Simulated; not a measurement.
**A barrier at the coupled-cluster level**

Start structure (C$_{3}$H$_{9}$B, closed shell), relaxed at PBE0-D4/def2-TZVP:

```tsv
atom	x (Å)	y (Å)	z (Å)
B1	-0.3967	0.6882	0.0904
C2	0.5014	-0.5854	0.1113
C3	-0.1070	-1.8803	0.6327
C4	-0.0546	1.9419	-0.7699
H5	-0.7746	1.9512	-1.6028
H6	-1.3893	0.7166	0.7740
H7	0.9881	-0.7338	-0.8611
H8	1.3352	-0.2751	0.7688
H9	0.6303	-2.6836	0.7088
H10	-0.5472	-1.7363	1.6224
H11	-0.9058	-2.2320	-0.0254
H12	0.9462	1.9447	-1.2086
H13	-0.2260	2.8837	-0.2405
```

The step: C₃H₉B ([CH3][BH][CH2][CH3]) → CH₃B ([BH][CH2]) + C₂H₆ (CC); bonds formed: C2–H5; bonds broken: B1–C2, C4–H5. Program: an electronic-structure code. Basis: def2-TZVPP and def2-QZVPP. Cores are frozen in the correlated methods. Extrapolation: Hartree–Fock as exp(−7.88 √X), correlation as X^−2.97. Energies below are by CCSD(T) at an estimated basis limit (MP2 extrapolated from triple and quadruple zeta, plus CCSD(T) − MP2 in triple zeta).

(1) What are the electronic barrier and the energy of the step, from the start structure to the end structure? (To be estimated.)

No T1 diagnostic of these runs exceeds 0.011.

## Answers

(1) By the calculation: Barrier 2.666 eV; step energy 1.972 eV (uphill); reverse barrier, their difference, 0.694 eV. Barrier and step energy count from the start structure, the reverse barrier from the end structure.

The saddle point: One imaginary mode of 1031i cm⁻¹.
| pair | start (Å) | saddle (Å) | end (Å) |
| --- | --- | --- | --- |
| C2–H5 | 3.32 | 1.40 | 1.09 |
| B1–C2 | 1.56 | 1.76 | 3.05 |
| C4–H5 | 1.10 | 1.75 | 3.12 |

Zero-point energy (harmonic, PBE0-D4): ZPE is 3.079 eV at the start and 3.010 eV at the saddle, so the barrier goes from 2.666 to 2.597 eV.

Labels in which every atom is bracketed show which atoms are joined, not bond orders.

For scale, one of the runs: CCSD(T)/def2-TZVPP, 250 basis functions, launched by `dft run in.yaml --threads 4 --pin off --events-out ev --progress --plain --max-ram 9574MiB`. Time: 2.2 min of wall clock on 4 CPU threads of an Intel Xeon; the host was shared. Peak host memory: 5.5 GiB.
